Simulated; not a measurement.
Values are calculated unless marked as measured or tabulated.
Fm XXXVII, configuration [Kr] 4d10 4f14 5s2 5p2.

Level of theory: non-relativistic Kohn-Sham, LDA (Slater exchange, Perdew-Wang correlation), spin-unpolarised, spherical densities, point nucleus; relativity is left out, which matters for an element this heavy (a radial shooting solver on a logarithmic mesh with Libxc functionals).

Energy parts (eV):
part                       energy
total                  -834320.91
kinetic                 834156.13
electron-nucleus      -1902247.11
Hartree                 245748.66
exchange-correlation    -11978.59

Orbitals (lengths in bohr, moments of r in powers of bohr; <r^-3> diverges for s and p1/2):
1s: occ. 2; eigenvalue (eV) -120565.5
2s: occ. 2; eigenvalue (eV) -22226.62
2p: occ. 6; eigenvalue (eV) -21608.20; <r^-3> 36520
3s: occ. 2; eigenvalue (eV) -6589.282
3p: occ. 6; eigenvalue (eV) -6280.890; <r^-3> 8456
3d: occ. 10; eigenvalue (eV) -5704.282; <r^-3> 1555
4s: occ. 2; eigenvalue (eV) -2522.767
4p: occ. 6; eigenvalue (eV) -2375.508; <r^-3> 2345
4d: occ. 10; eigenvalue (eV) -2100.124; <r^-3> 403.9
4f: occ. 14; eigenvalue (eV) -1717.171; <r^-3> 110.9
5s: occ. 2; eigenvalue (eV) -1290.934
5p: occ. 2; eigenvalue (eV) -1223.924; <r^-3> 814.9

The highest occupied level is 5p at -1223.9 eV. The density falls to 0.001 e/bohr^3 at r = 1.31 bohr.

The run behind this took 0.1 s on one thread (processor not recorded).
